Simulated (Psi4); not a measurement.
H₃Si₂, charge +1, singlet, geometry from GFN2-xTB (a state made from the parent by changing its charge). Base run: CAM-B3LYP/6-31G run with Psi4.

The Psi4 input:
```
memory 2 GB

molecule {
1 1
  Si    1.08973843   -0.57099265    0.15543880
  Si   -0.96008937    0.45684283   -0.11017245
  H     1.98893461    0.44226541   -0.48189672
  H    -1.79656936    1.60018563   -0.54775697
  H    -2.00745197   -0.44435350    0.39592494
}

set basis 6-31g

energy('cam-b3lyp')
print_variables()
```

The base run was repeated with changes; each row names its change, and settings that it needs were set with it.

| change | ΔE vs base (mEh) | point group used | SCF cycles |
|---|---|---|---|
| base | 0.000 | c1 | 8 |
| molecule keys = no_reorient | 0.000 | c1 | 8 |
| molecule keys = symmetry c1, no_reorient, no_com | 0.000 | c1 | 8 |
| molecule keys = symmetry c1 | 0.000 | c1 | 8 |
| jitter_ang = 0.002 | -0.440 | c1 | 8 |
